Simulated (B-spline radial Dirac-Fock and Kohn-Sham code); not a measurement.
Level of theory: relaxed Dirac-Fock hole states (ΔSCF) with Breit and QED corrections and a finite nucleus; an atomic code on a B-spline grid. The model has no electron correlation.

Q: Identify the element and charge state from the binding energies below (tabulated ground configuration; the least bound level is included).

```
level  binding energy (eV)
   1s              52711.5
2p1/2               8972.0
2p3/2               8234.2
   3s               2676.0
3p3/2               2320.7
3d5/2               1950.1
   4d                776.6
```

A: Tb²³⁺: Z = 65 with 42 electrons, [Kr] 4d6. The hydrogen-like estimate √(E/Ry) = 62.2 for the K level lies 2.8 below Z (screening lowers it, relativity raises it); the outermost level, at 776.6 eV, fixes the charge.

Q: An atom or ion in its tabulated ground configuration has these computed binding energies (the last is its least bound level). Which is it?

```csv
level,binding energy (eV)
K,154026.8
L1,36546.0
L2,35676.4
M1,14508.5
"M2,3",13066.2
```

A: Md⁸⁵⁺: Z = 101 with 16 electrons, [Ne] 3s2 3p4. The hydrogen-like estimate √(E/Ry) = 106.4 for the K level lies 5.4 above Z (screening lowers it, relativity raises it); the outermost level, at 13066.2 eV, fixes the charge.

Q: An atom or ion in its tabulated ground configuration has these computed binding energies (the last is its least bound level). Which is it?

| level | binding energy (eV) |
| --- | --- |
| 2p1/2 | 28131.0 |
| 2p3/2 | 24431.9 |
| 3s | 11836.3 |

A: Pa⁸⁰⁺: Z = 91 with 11 electrons, [Ne] 3s1.
